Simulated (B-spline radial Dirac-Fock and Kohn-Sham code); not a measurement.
**Mt 4p3/2: cross section and angular parameters**

System: atomic meitnerium, configuration [Rn] 5f14 6d7 7s2 (predicted ground configuration); threshold 1836.9 eV (orbital energy of the model). The computed values come from a radial finite-basis atomic code: Dirac-Hartree-Slater photoionisation with a Latter tail; cross sections with all multipoles, angular parameters from the dipole term and its interference with E2.

Input of the calculation (task.json; shells as n, l, electrons):

```json
{"items": [{
  "Z": 109,
  "q": 0,
  "cfg": [[1, 0, 2], [2, 0, 2], [2, 1, 6], [3, 0, 2], [3, 1, 6], [3, 2, 10], [4, 0, 2], [4, 1, 6], [4, 2, 10], [4, 3, 14], [5, 0, 2], [5, 1, 6], [5, 2, 10], [5, 3, 14], [6, 0, 2], [6, 1, 6], [6, 2, 7], [7, 0, 2]],
  "A": 277,
  "rrms": 6.0196,
  "do": "xps",
  "hv": [53.1, 58.3, 60, 88.5, 98.4, 98.5, 102.0, 200, 253.0, 263.0, 267.0, 300, 369.0, 374.0, 485.0, 539.0, 722.0, 888.0, 1000, 1486.9, 1770.0, 1780.0, 2600.0, 2610.0, 3670.0, 4000, 5850.0, 8047.8, 9251.7, 12900.0]
}]}
```

Launch: `python xray2_run.py task.json out`

For linearly polarised light dσ/dΩ = σ/(4π) [1 + β P₂(cos θ) + (δ + γ cos²θ) sin θ cos φ], with θ from the polarisation vector and φ the angle between the beam and the projection of the electron momentum on the plane normal to the polarisation.

```
hν (eV)  σ (kb)      β       γ       δ
   2600    65.6  0.615   0.406   0.093
   2610       ?      ?       ?       ?
   3670    39.4  1.075   0.392   0.012
   4000    34.2  1.153   0.339   0.003
   5850    17.8  1.411   0.078  -0.005
 8047.8    9.74  1.553  -0.048   0.008
 9251.7    7.34  1.601  -0.048   0.017
  12900    3.67  1.694   0.105   0.039
```

Task: Give the values at 2610 eV.

Result: σ = 65.3 kb, β = 0.622, γ = 0.409, δ = 0.091.
